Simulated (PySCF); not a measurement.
A PySCF script (with the pyscf-properties extension) for the NMR shieldings of SMILES NC[SiH2][Se][SiH3], CH9NSeSi2, on a PBE0-D3(BJ)/def2-SVP geometry:

```python
import basis_set_exchange as bse
import numpy as np
from pyscf import gto, dft
from pyscf.prop import nmr

atoms = """
N    -2.692229   -0.317624    0.183528
C    -1.927963    0.870361   -0.168034
Si   -0.159035    0.518823   -0.755169
Se    0.808853   -0.814264    0.851949
Si    2.861173    0.175005    0.704603
H    -2.747202   -0.965772   -0.600118
H    -2.245395   -0.820657    0.948831
H    -2.461843    1.432325   -0.954887
H    -1.888398    1.548704    0.700840
H     0.688191    1.742111   -0.933958
H    -0.196393   -0.233871   -2.047638
H     2.806057    1.603933    1.133663
H     3.759065   -0.592894    1.614515
H     3.386600    0.112979   -0.691912
"""
names = dict.fromkeys(["N", "C", "Si", "Se", "H"], "pcSseg-2")
basis = {el: gto.basis.parse(bse.get_basis(n, elements=[el], fmt="nwchem")) for el, n in names.items()}
mol = gto.M(atom=atoms, basis=basis, charge=0, verbose=0)
mf = dft.RKS(mol, xc="PBE0")
mf.grids.level = 2
mf.grids.alignment = dft.numint.BLKSIZE   # the property module wants whole blocks of grid points
mf.conv_tol = 1e-9
mf.kernel()

calc = nmr.RKS(mf)   # GIAO
C = mf.mo_coeff
Co = C[:, mf.mo_occ > 0]
resp = mf.gen_response(singlet=True, hermi=2)
def vind(x):   # induced exchange potential for any number of trial vectors
    d = np.einsum("pi,xij,qj->xpq", C, 2 * x.reshape(-1, C.shape[1], Co.shape[1]), Co, optimize=True)
    return np.einsum("xpq,pi,qj->xij", resp(d - d.transpose(0, 2, 1)), C, Co, optimize=True).ravel()
mo1, _ = nmr.rhf.solve_mo1(calc, with_cphf=vind)
sigma = calc.kernel(mo1)
for i, s in enumerate(sigma):   # ppm
    w = np.linalg.eigvalsh((s + s.T) / 2)
    print("%2d %-2s iso %8.1f  s11 %8.1f  s22 %8.1f  s33 %8.1f" % (i, mol.atom_pure_symbol(i), w.mean(), *w))
```

Q: What are the results?

A: 
```
 0 N  iso    244.8  s11    207.8  s22    241.7  s33    284.8
 1 C  iso    150.9  s11    133.1  s22    148.0  s33    171.6
 2 Si iso    357.4  s11    296.6  s22    363.2  s33    412.5
 3 Se iso   2453.1  s11   2298.0  s22   2441.4  s33   2619.8
 4 Si iso    395.1  s11    354.9  s22    382.0  s33    448.5
 5 H  iso     31.5  s11     25.5  s22     27.9  s33     41.0
 6 H  iso     30.6  s11     23.0  s22     30.3  s33     38.5
 7 H  iso     28.6  s11     23.4  s22     27.8  s33     34.6
 8 H  iso     28.9  s11     24.3  s22     27.9  s33     34.3
 9 H  iso     26.2  s11     21.8  s22     25.6  s33     31.2
10 H  iso     26.5  s11     22.1  s22     24.6  s33     32.7
11 H  iso     26.5  s11     22.4  s22     24.4  s33     32.8
12 H  iso     26.4  s11     22.4  s22     23.9  s33     33.1
13 H  iso     26.5  s11     22.4  s22     24.2  s33     32.9
```

These numbers come from an equivalent density-fitted implementation of the same equations, which agrees with the script to about 0.01 ppm for H and up to a few tenths of a ppm for heavy atoms, so last digits may differ.

Q: Turn these shieldings into chemical shifts. Scale: ¹⁵N (261.69 ppm) vs NH3; ¹³C (184.13 ppm), ²⁹Si (341.29 ppm), ¹H (31.25 ppm) against TMS; ⁷⁷Se (1766.49 ppm) against Me2Se (reference shieldings calculated alike).

A: Averaging equivalent atoms: N 0: 16.9; C 1: 33.2; Si 2: -16.1; Si 4: -53.8; Se 3: -687; H 9/10: 4.89; H 11/12/13: 4.75; H 7/8: 2.52; H 5/6: 0.22 ppm. Experimental scales use liquid or dissolved standards, which lie at an offset from isolated NH3 (liquid NH3: subtract about 20 ppm).

Relativistic effects, spin–orbit coupling among them, are left out; they matter for Se and for the light atoms bonded to it.

Size and cost of the density-fitted run: 347 basis functions, 68 s wall time on 1 thread of an Arm Neoverse V1, shared host; peak memory 1.6 GiB.
